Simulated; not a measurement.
Relaxation of C2H8AlN (intended: SMILES NC[CH2][AlH2]; all coordinates scaled by 1.20). Method: PBE0/def2-TZVP, restricted.

Input:
```yaml
crystal:
  periodic: [false, false, false]
  atoms:
    - { symbol: N, position_ang: [-2.3804, 0.8528, 0.1306] }
    - { symbol: C, position_ang: [-0.8398, 0.2467, 0.7083] }
    - { symbol: C, position_ang: [0.32, -0.0598, -0.6842] }
    - { symbol: Al, position_ang: [2.4309, -0.889, 0.1056] }
    - { symbol: H, position_ang: [-2.8734, 0.0153, -0.664] }
    - { symbol: H, position_ang: [-2.1842, 1.9156, -0.508] }
    - { symbol: H, position_ang: [-0.311, 1.139, 1.5475] }
    - { symbol: H, position_ang: [-1.0457, -0.8867, 1.3815] }
    - { symbol: H, position_ang: [-0.1943, -0.9635, -1.5178] }
    - { symbol: H, position_ang: [0.5433, 1.0722, -1.3512] }
    - { symbol: H, position_ang: [3.0594, -2.6059, -0.4674] }
    - { symbol: H, position_ang: [3.4754, 0.1633, 1.3192] }
basis:
  gaussian: { orbitals: def2-TZVP }
hamiltonian:
  xc: pbe0
magnetization:
  spin_polarized: false
relax:
  f_tol: 0.004
  max_steps: 150
  escape_saddle: false
```

Output:

```
[...]
the calculation of the forces begins
reference -10284.71894367 eV, -377.9564499470 hartree; 20, 20 occupied and 158, 158 virtual orbitals, 1146 factors
relax step  19: F+E_penalty+E_count = -10284.71890729 eV  Δ(F+E_penalty+E_count) = -5.021e-4 eV  max|allowed force component| = 1.278e-2 eV/Å  Δτ_max = 0.0269 Å  (30 SCF iters, accepted)
these checks for a lower state are left out or cut short: starts, cluster_reference, orbital_swaps, neighbouring_geometries, increment
integrals: 0.09 GiB planned
1146 factors; their error is unknown
mean field: 0.81 GiB planned
mean field -10284.71902098 eV, -377.9564527882 hartree, gradient 2.6e-5 eV, S^2 0.000000; 0 other end points of the search recorded, 0 dependent functions left out
the calculation of the forces begins
reference -10284.71905737 eV, -377.9564541252 hartree; 20, 20 occupied and 158, 158 virtual orbitals, 1146 factors
relax step  20: F+E_penalty+E_count = -10284.71902098 eV  Δ(F+E_penalty+E_count) = -1.137e-4 eV  max|allowed force component| = 8.190e-3 eV/Å  Δτ_max = 0.0203 Å  (30 SCF iters, accepted)
these checks for a lower state are left out or cut short: starts, cluster_reference, orbital_swaps, neighbouring_geometries, increment
integrals: 0.09 GiB planned
1146 factors; their error is unknown
mean field: 0.81 GiB planned
mean field evaluation 160: about -10284.7192 eV, gradient 2.6e-5 eV
mean field -10284.71918627 eV, -377.9564588626 hartree, gradient 2.6e-5 eV, S^2 0.000000; 0 other end points of the search recorded, 0 dependent functions left out
the calculation of the forces begins
reference -10284.71922267 eV, -377.9564601999 hartree; 20, 20 occupied and 158, 158 virtual orbitals, 1146 factors
relax step  21: F+E_penalty+E_count = -10284.71918627 eV  Δ(F+E_penalty+E_count) = -1.653e-4 eV  max|allowed force component| = 2.551e-2 eV/Å  Δτ_max = 0.0722 Å  (29 SCF iters, accepted)
these checks for a lower state are left out or cut short: starts, cluster_reference, orbital_swaps, neighbouring_geometries, increment
integrals: 0.09 GiB planned
1146 factors; their error is unknown
mean field: 0.81 GiB planned
mean field -10284.71926543 eV, -377.9564617714 hartree, gradient 2.6e-5 eV, S^2 0.000000; 0 other end points of the search recorded, 0 dependent functions left out
the calculation of the forces begins
reference -10284.71930183 eV, -377.9564631091 hartree; 20, 20 occupied and 158, 158 virtual orbitals, 1146 factors
relax step  22: F+E_penalty+E_count = -10284.71926543 eV  Δ(F+E_penalty+E_count) = -7.915e-5 eV  max|allowed force component| = 1.761e-2 eV/Å  Δτ_max = 0.0139 Å  (31 SCF iters, accepted)
these checks for a lower state are left out or cut short: starts, cluster_reference, orbital_swaps, neighbouring_geometries, increment
integrals: 0.09 GiB planned
1146 factors; their error is unknown
mean field: 0.81 GiB planned
mean field -10284.71933883 eV, -377.9564644687 hartree, gradient 2.6e-5 eV, S^2 0.000000; 0 other end points of the search recorded, 0 dependent functions left out
the calculation of the forces begins
reference -10284.71937524 eV, -377.9564658068 hartree; 20, 20 occupied and 158, 158 virtual orbitals, 1146 factors
relax step  23: F+E_penalty+E_count = -10284.71933883 eV  Δ(F+E_penalty+E_count) = -7.340e-5 eV  max|allowed force component| = 1.363e-2 eV/Å  Δτ_max = 0.0246 Å  (30 SCF iters, accepted)
these checks for a lower state are left out or cut short: starts, cluster_reference, orbital_swaps, neighbouring_geometries, increment
integrals: 0.09 GiB planned
1146 factors; their error is unknown
mean field: 0.81 GiB planned
mean field -10284.71938122 eV, -377.9564660268 hartree, gradient 2.6e-5 eV, S^2 0.000000; 0 other end points of the search recorded, 0 dependent functions left out
the calculation of the forces begins
reference -10284.71941766 eV, -377.9564673657 hartree; 20, 20 occupied and 158, 158 virtual orbitals, 1146 factors
relax step  24: F+E_penalty+E_count = -10284.71938122 eV  Δ(F+E_penalty+E_count) = -4.240e-5 eV  max|allowed force component| = 1.028e-2 eV/Å  Δτ_max = 0.0309 Å  (30 SCF iters, accepted)
these checks for a lower state are left out or cut short: starts, cluster_reference, orbital_swaps, neighbouring_geometries, increment
integrals: 0.09 GiB planned
1146 factors; their error is unknown
mean field: 0.81 GiB planned
mean field -10284.71937493 eV, -377.9564657955 hartree, gradient 2.6e-5 eV, S^2 0.000000; 0 other end points of the search recorded, 0 dependent functions left out
the calculation of the forces begins
reference -10284.71941138 eV, -377.9564671351 hartree; 20, 20 occupied and 158, 158 virtual orbitals, 1146 factors
relax step  25: F+E_penalty+E_count = -10284.71937493 eV  Δ(F+E_penalty+E_count) = +6.294e-6 eV  max|allowed force component| = 1.366e-2 eV/Å  Δτ_max = 0.0231 Å  (29 SCF iters, rejected (line search))
these checks for a lower state are left out or cut short: starts, cluster_reference, orbital_swaps, neighbouring_geometries, increment
integrals: 0.09 GiB planned
1146 factors; their error is unknown
mean field: 0.81 GiB planned
mean field evaluation 192: about -10284.7191 eV, gradient 4.5e-1 eV
mean field -10284.71939854 eV, -377.9564666633 hartree, gradient 2.6e-5 eV, S^2 0.000000; 0 other end points of the search recorded, 0 dependent functions left out
the calculation of the forces begins
reference -10284.71943498 eV, -377.9564680025 hartree; 20, 20 occupied and 158, 158 virtual orbitals, 1146 factors
relax step  26: F+E_penalty+E_count = -10284.71939854 eV  Δ(F+E_penalty+E_count) = -1.732e-5 eV  max|allowed force component| = 3.461e-3 eV/Å  Δτ_max = 0.0114 Å  (31 SCF iters, accepted)
these checks for a lower state are left out or cut short: starts, cluster_reference, orbital_swaps, neighbouring_geometries, increment
integrals: 0.09 GiB planned
1146 factors; their error is unknown
mean field: 0.82 GiB planned
mean field -10284.71940433 eV, -377.9564668758 hartree, gradient 2.6e-5 eV, S^2 0.000000; 0 other end points of the search recorded, 0 dependent functions left out
the calculation of the forces begins
reference -10284.71944078 eV, -377.9564682154 hartree; 20, 20 occupied and 158, 158 virtual orbitals, 1146 factors
relax step  27: F+E_penalty+E_count = -10284.71940433 eV  Δ(F+E_penalty+E_count) = -5.783e-6 eV  max|allowed force component| = 3.589e-3 eV/Å  Δτ_max = 0.0124 Å  (30 SCF iters, accepted)
these checks for a lower state are left out or cut short: starts, cluster_reference, orbital_swaps, neighbouring_geometries, increment
integrals: 0.09 GiB planned
1146 factors; their error is unknown
mean field: 0.81 GiB planned
mean field -10284.71940535 eV, -377.9564669134 hartree, gradient 2.6e-5 eV, S^2 0.000000; 0 other end points of the search recorded, 0 dependent functions left out
the calculation of the forces begins
reference -10284.71944180 eV, -377.9564682531 hartree; 20, 20 occupied and 158, 158 virtual orbitals, 1146 factors
relax step  28: F+E_penalty+E_count = -10284.71940535 eV  Δ(F+E_penalty+E_count) = -1.023e-6 eV  max|allowed force component| = 2.972e-3 eV/Å  Δτ_max = 0.0042 Å  (31 SCF iters, accepted)
integrals: 0.09 GiB planned
1146 factors; their error is unknown
mean field: 0.81 GiB planned
mean field evaluation 224: about -10284.7201 eV, gradient 1.8e-1 eV
mean field -10284.71940535 eV, -377.9564669134 hartree, gradient 2.6e-5 eV, S^2 0.000000; 1 other end points of the search recorded, 0 dependent functions left out
the calculation of the forces begins
reference -10284.71944180 eV, -377.9564682531 hartree; 20, 20 occupied and 158, 158 virtual orbitals, 1146 factors
Total energy: -10284.71944180 eV, -377.9564682531 hartree
Atom 0 at    -1.986410     0.810015     0.096737 Å, force     0.002020    -0.001137    -0.000722 eV/Å
Atom 1 at    -0.674118     0.374674     0.553901 Å, force    -0.002972     0.000427    -0.000522 eV/Å
Atom 2 at     0.266070    -0.203096    -0.503375 Å, force     0.001108    -0.000630     0.000084 eV/Å
Atom 3 at     2.041473    -0.795826     0.088623 Å, force    -0.000404     0.000386    -0.000468 eV/Å
Atom 4 at    -2.477488     0.036176    -0.336448 Å, force     0.000090     0.000738     0.000627 eV/Å
Atom 5 at    -1.886440     1.519426    -0.620449 Å, force    -0.000417    -0.000292     0.000436 eV/Å
Atom 6 at    -0.200269     1.231690     1.044140 Å, force     0.000607     0.000486     0.000232 eV/Å
Atom 7 at    -0.834760    -0.360360     1.349689 Å, force     0.000094    -0.000351     0.000617 eV/Å
Atom 8 at    -0.212657    -1.058984    -1.002881 Å, force    -0.000193     0.000070    -0.000189 eV/Å
Atom 9 at     0.420028     0.530678    -1.309012 Å, force     0.000349     0.000372    -0.000491 eV/Å
Atom 10 at     3.058883    -1.402700    -0.973001 Å, force    -0.000261    -0.000003     0.000289 eV/Å
Atom 11 at     2.485888    -0.681693     1.612175 Å, force    -0.000021    -0.000067     0.000107 eV/Å
Dipole moment:     0.001146    -0.053268    -0.274846 e Å
```

Vibrations at the relaxed geometry, end of the output:

```
Atom 4 at    -2.477488     0.036176    -0.336448 Å, force    -0.000017     0.000688     0.000711 eV/Å
Atom 5 at    -1.886440     1.519426    -0.620449 Å, force    -0.000526    -0.000083     0.000496 eV/Å
Atom 6 at    -0.200269     1.231690     1.044140 Å, force     0.000508     0.000577     0.000404 eV/Å
Atom 7 at    -0.834760    -0.360360     1.349689 Å, force     0.000006    -0.000257     0.000720 eV/Å
Atom 8 at    -0.212657    -1.058984    -1.002881 Å, force     0.000082    -0.000189    -0.000518 eV/Å
Atom 9 at     0.420028     0.530678    -1.309011 Å, force     0.000603     0.000241    -0.000726 eV/Å
Atom 10 at     3.058883    -1.402700    -0.973001 Å, force    -0.000216    -0.000031     0.000317 eV/Å
Atom 11 at     2.485888    -0.681693     1.612175 Å, force     0.000035    -0.000077     0.000053 eV/Å
Dipole moment:     0.001150    -0.053268    -0.274845 e Å
Vibrations: 53.19 109.84 150.67 268.24 362.15 471.90 481.51 663.56 664.43 789.50 836.20 858.66 1032.89 1049.04 1082.45 1168.63 1289.51 1367.65 1393.77 1427.36 1480.91 1659.64 1905.82 1910.30 2996.52 3029.01 3040.42 3078.55 3509.77 3589.16 cm⁻¹, zero-point energy 2.586389 eV
```

Outcome: the intended bonds are there; minimum. Another start of this set ends 49.3 kJ/mol lower at this level (AlH4N + C2H4, closest contact C···Al 2.62 Å; Cs). Bonds are judged by distance (1.2 times the sum of covalent radii, 1.32 for bridging hydrogen, 1.5 where pieces are held stiffly; atoms across a flat four-ring of two O, N, S or halogen bridges, and doubly bridged s-block atoms, are not joined).
